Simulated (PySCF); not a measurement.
Species: cis-Mo(NH3)2(CO)4, C4H6MoN2O4 (singlet state).
Structure used (PBE0-D3(BJ)/def2-SVP), in Å, numbered top down from 1:
```xyz
17
C4H6MoN2O4 angstrom
Mo    -0.3028    0.0008   -0.3039
N     -0.2074   -0.0033    2.0327
H     -1.1206   -0.3263    2.3501
H     -0.0689    0.9174    2.4467
H      0.4789   -0.6299    2.4528
C     -0.3016   -0.0065   -2.2570
O     -0.2994   -0.0105   -3.4156
N      2.0309   -0.0055   -0.1701
H      2.3685    0.4170   -1.0344
H      2.4367   -0.9392   -0.1297
H      2.4421    0.5344    0.5913
C     -2.2554    0.0178   -0.3388
O     -3.4140    0.0268   -0.3578
C     -0.3750    2.0261   -0.3975
O     -0.4900    3.1659   -0.5177
C     -0.4103   -2.0236   -0.3855
O     -0.5402   -3.1621   -0.5054
```

Computed, not measured: PBE0-D3(BJ)/def2-SVP geometry optimisation, gas phase, def2 core potentials past Kr in PySCF 2.14.0.

(1) Which atoms are bound to Mo1, and at what distances?

(2) List the angles at Mo1.

(3) What is the shape at Mo1?

(4) What are the other bond lengths?

(5) Give some angles away from the centre.

Answers

(1) 6 atoms: C12 1.953 Å, C6 1.953 Å, C14 2.029 Å, C16 2.029 Å, N8 2.338 Å, N2 2.339 Å. The nearest atom not counted as bound is H3, at 2.80 Å (others tie with it).

(2) 
```
      angle  degrees  distance of the outer atoms (Å)
 N8–Mo1–C12    177.7                             4.29
  N2–Mo1–C6    177.6                             4.29
C14–Mo1–C16    172.9                             4.05
 N2–Mo1–C12     93.4                             3.13
  C6–Mo1–N8     93.2                             3.13
 N8–Mo1–C16     93.0                             3.17
 N2–Mo1–C14     92.8                             3.17
 N8–Mo1–C14     92.3                             3.16
 N2–Mo1–C16     92.3                             3.16
 C6–Mo1–C12     89.0                             2.74
 C6–Mo1–C14     87.6                             2.76
 C6–Mo1–C16     87.5                             2.75
C12–Mo1–C16     87.4                             2.75
C12–Mo1–C14     87.4                             2.75
  N2–Mo1–N8     84.4                             3.14
```

(3) Octahedral: the three widest angles are 177.7°, 177.6° and 172.9°, the others run from 84.4° to 93.4°. The Mo–C distances aren't all alike: 1.953 to 2.029 Å.

(4) C6–O7, C12–O13 1.159 Å; C14–O15, C16–O17 1.152 Å. (A selection.)

(5) Mo1–C6–O7 179.9°, Mo1–C14–O15 175.0°.

Point group: near C2, missed by 0.11 Å at most; the miss may be what the optimiser left on a soft mode. Charge 0, singlet. No frequency check.

The run took 5.4 min wall on one thread of an Arm Neoverse V1, no GPU, shared host with 32 logical CPUs at a one-minute load of 24, and the process peaked at 0.94 GiB of memory. This is the geometry optimisation.
